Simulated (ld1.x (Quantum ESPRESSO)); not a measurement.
# Scattering properties, TM potential for actinium

- Element: Ac
- Generator: ld1.x (Quantum ESPRESSO) 7.5
- Type: norm-conserving Troullier–Martins (Kleinman–Bylander form)
- Functional: PBEsol
- Relativity: scalar-relativistic
- Frozen core: [Rn]
- Valence charge: 3
- Reference configuration: 6d2 7s1 7p0
- Partial waves: 7s (bound): rc 3.75 bohr; 7p (bound, empty): rc 3.25 bohr; 6d (bound): rc 3.45 bohr; 5f channel at 0.05 Ry: rc 4.00 bohr
- Local potential: all-electron potential smoothed inside 3.65 bohr (lloc = -2)
- Core correction: a·sin(br)/r model core, default radius (core density twice the valence density)

The phase is arctan(r·u′/u) with u = r·R(r), unwrapped; energies in Ry, scanned from -2 to 5 Ry. A pole is an energy at which the radial function vanishes at the test radius. The pseudo phase is shifted by a multiple of π to meet the all-electron one at the reference energy, and phase errors are pseudo minus all-electron; the curves can meet again beyond the range given. Levels narrower than the energy grid can be missing from the lists of poles.

```
channel  radius (bohr)  reference energy (Ry)  poles, all-electron     poles, pseudo  unbroken range about the reference energy with phases within 0.05 rad  phase error 1 Ry above the reference energy (rad)
      s           4.34                  -0.27           0.46, 3.89  0.32, 0.87, 3.69                                                              below 0.3                                             -2.986
      p           4.34                  -0.08          -1.40, 1.29        0.49, 2.50                                                            -1.2 to 0.1                                             -2.373
      d           4.34                  -0.14           0.16, 2.71        0.16, 2.82                                                              below 1.0                                             +0.021
      f           4.34                   0.05     0.11, 1.89, 4.93        0.12, 2.51                                                              below 0.4                                             +0.617
```

Note: ghost state, extra bound levels that the all-electron valence spectrum of the same l lacks: p at -84.5 eV. A true bound ghost makes a file unfit for plane-wave use.

Phases in the s channel:

```json
{"E (Ry)": "-2.00", "all-electron": "1.383", "pseudo": "1.381"}
{"E (Ry)": "-1.76", "all-electron": "1.365", "pseudo": "1.363"}
{"E (Ry)": "-1.52", "all-electron": "1.341", "pseudo": "1.339"}
{"E (Ry)": "-1.28", "all-electron": "1.307", "pseudo": "1.304"}
{"E (Ry)": "-1.04", "all-electron": "1.253", "pseudo": "1.250"}
{"E (Ry)": "-0.80", "all-electron": "1.152", "pseudo": "1.147"}
{"E (Ry)": "-0.56", "all-electron": "0.887", "pseudo": "0.880"}
{"E (Ry)": "-0.32", "all-electron": "-0.197", "pseudo": "-0.198"}
{"E (Ry)": "-0.08", "all-electron": "-1.199", "pseudo": "-1.206"}
{"E (Ry)": "0.16", "all-electron": "-1.448", "pseudo": "-1.470"}
{"E (Ry)": "0.40", "all-electron": "-1.554", "pseudo": "-1.631"}
{"E (Ry)": "0.64", "all-electron": "-1.620", "pseudo": "-4.438"}
{"E (Ry)": "0.88", "all-electron": "-1.677", "pseudo": "-4.716"}
{"E (Ry)": "1.12", "all-electron": "-1.738", "pseudo": "-4.788"}
{"E (Ry)": "1.36", "all-electron": "-1.823", "pseudo": "-4.851"}
{"E (Ry)": "1.60", "all-electron": "-1.983", "pseudo": "-4.934"}
{"E (Ry)": "1.84", "all-electron": "-2.449", "pseudo": "-5.092"}
{"E (Ry)": "2.08", "all-electron": "-3.719", "pseudo": "-5.621"}
{"E (Ry)": "2.32", "all-electron": "-4.302", "pseudo": "-7.071"}
{"E (Ry)": "2.56", "all-electron": "-4.482", "pseudo": "-7.541"}
{"E (Ry)": "2.80", "all-electron": "-4.567", "pseudo": "-7.684"}
{"E (Ry)": "3.04", "all-electron": "-4.617", "pseudo": "-7.755"}
{"E (Ry)": "3.28", "all-electron": "-4.652", "pseudo": "-7.800"}
{"E (Ry)": "3.52", "all-electron": "-4.679", "pseudo": "-7.834"}
{"E (Ry)": "3.76", "all-electron": "-4.701", "pseudo": "-7.862"}
{"E (Ry)": "4.00", "all-electron": "-4.721", "pseudo": "-7.891"}
{"E (Ry)": "4.24", "all-electron": "-4.740", "pseudo": "-7.922"}
{"E (Ry)": "4.48", "all-electron": "-4.759", "pseudo": "-7.962"}
{"E (Ry)": "4.72", "all-electron": "-4.780", "pseudo": "-8.026"}
{"E (Ry)": "4.96", "all-electron": "-4.805", "pseudo": "-8.164"}
```

Timing: the run behind this took 1.8 s on one thread (processor not recorded).
